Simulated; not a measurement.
All-electron atom: V II in [Ar] 3d3.75 4p0.25 (fractional occupations, a model configuration). Calculated with a radial shooting solver on a logarithmic mesh with Libxc functionals: Dirac Kohn-Sham, BLYP, spin-unpolarised, spherical densities, point nucleus; open shells are shared between the two j in proportion to 2j + 1.

Unscreened Slater integrals over Kohn-Sham orbitals (cm^-1). Large and small components are both included. Empty in this configuration: 4s1/2.

| integral | value |
|---|---|
| F0(4p3/2,4p3/2) | 49717 |
| F2(4p3/2,4p3/2) | 26156 |
| F0(4p3/2,4p1/2) | 49879 |
| G2(4p3/2,4p1/2) | 26233 |
| F0(4p3/2,3d5/2) | 63096 |
| F2(4p3/2,3d5/2) | 15825 |
| G1(4p3/2,3d5/2) | 9186.9 |
| G3(4p3/2,3d5/2) | 6865.4 |
| F0(4p3/2,3d3/2) | 63125 |
| F2(4p3/2,3d3/2) | 15767 |
| G1(4p3/2,3d3/2) | 9100.4 |
| G3(4p3/2,3d3/2) | 6812.3 |
| F0(4p3/2,4s1/2) | 55007 |
| G1(4p3/2,4s1/2) | 35033 |
| F0(4p1/2,4p1/2) | 50043 |
| F0(4p1/2,3d5/2) | 63472 |
| G3(4p1/2,3d5/2) | 6997.1 |
| F0(4p1/2,3d3/2) | 63502 |
| G1(4p1/2,3d3/2) | 9313.0 |
| F0(4p1/2,4s1/2) | 55242 |
| G1(4p1/2,4s1/2) | 35385 |
| F0(3d5/2,3d5/2) | 137230 |
| F2(3d5/2,3d5/2) | 60555 |
| F4(3d5/2,3d5/2) | 37138 |
| F0(3d5/2,3d3/2) | 137510 |
| F2(3d5/2,3d3/2) | 60688 |
| G2(3d5/2,3d3/2) | 60662 |
| G4(3d5/2,3d3/2) | 37207 |
| F0(3d5/2,4s1/2) | 77278 |
| G2(3d5/2,4s1/2) | 13835 |
| F0(3d3/2,3d3/2) | 137800 |
| F2(3d3/2,3d3/2) | 60823 |
| F0(3d3/2,4s1/2) | 77330 |
| G2(3d3/2,4s1/2) | 13741 |
| F0(4s1/2,4s1/2) | 62953 |

Cost: the run behind this took 0.1 s (wall time) on one thread (processor not recorded).
